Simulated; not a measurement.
Results of a calculation; reference values are marked as such.
All-electron atom: Li II in 1s1.75 2p0.25 (fractional occupations, a model configuration).

Code: a radial shooting solver on a logarithmic mesh with Libxc functionals. Model: Dirac Kohn-Sham, Wu-Cohen GGA, spin-unpolarised, spherical densities, finite nucleus; open shells fill j = l - 1/2 first; Fermi nuclear charge, rms radius 2.444 fm.

Energy parts (hartree):
part                     energy
total                  -6.69642
kinetic                 6.66242
electron-nucleus      -14.68466
Hartree                 2.75898
exchange-correlation   -1.43316

Orbitals (lengths in bohr, moments of r in powers of bohr; r(max) is where P^2 peaks; r(90%) holds 90 % of the orbital's charge):
orbital  occ.  eigenvalue (hartree)   <r^2>   <r^4>  r(90%)  r(max)
1s1/2    1.75              -2.44988  0.4320  0.5043    1.02  0.3556
2s1/2       0              -0.32357   11.08   214.0    4.76   2.559
2p1/2    0.25              -0.24346   12.44   300.4    5.20   2.570
2p3/2       0              -0.24344   12.44   300.5    5.20   2.571

The highest occupied level is 2p1/2 at -6.625 eV. The configuration is held as typed, so some empty levels lie below it. The density falls to 0.001 e/bohr^3 at r = 2.45 bohr. Summed over all electrons, <r^2> = 3.866 bohr^2, which gives a Langevin (diamagnetic) susceptibility term of -3.06 x 10^-6 cm^3/mol. The electron density at the nucleus is 12.69 e/bohr^3.

Timing: the run behind this took 0.05 s of wall time on one thread (processor not recorded).
